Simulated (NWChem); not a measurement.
Species: AlH5SO2; SMILES of its parts S.[OH][AlH][OH]

```xyz
9

Al     0.0003    -0.7155     0.3361
H      0.0219    -0.5481     1.9141
O      1.2791    -1.4803    -0.5139
H      2.1335    -1.6846    -0.1323
O     -1.5258    -0.7497    -0.4902
H     -1.7435    -1.4516    -1.1070
S      0.0885     1.8221    -0.3315
H     -1.0280     1.3308    -0.9335
H     -0.5973     2.2170     0.7642
```
Atoms are numbered in this order, from 1.

Results from NWChem. Pople sets run with spherical d functions. Structure relaxed at the PBE0/def2-SVP level. GIAO values for the isolated, static molecule; σ is the absolute isotropic shielding, δ = σ(reference) − σ with the isolated reference molecule computed at the same levels (1H: tetramethylsilane, 17O: water).

**Question.** What does the run give for B3LYP/6-311G**? Quantities: σ Al1 (ppm); δ H2 (ppm); δ O3 (ppm); δ H4 (ppm); δ O5 (ppm); δ H6 (ppm); σ S7 (ppm).

**Answer.** The σ Al1 (ppm) comes out as 456.3 and the δ H2 (ppm) is 4.38. The δ O3 (ppm) is 47.1 and the δ H4 (ppm) is 1.07. The δ O5 (ppm) is 47.2 and the δ H6 (ppm) comes out as 0.82. The σ S7 (ppm) comes out as 620.1.
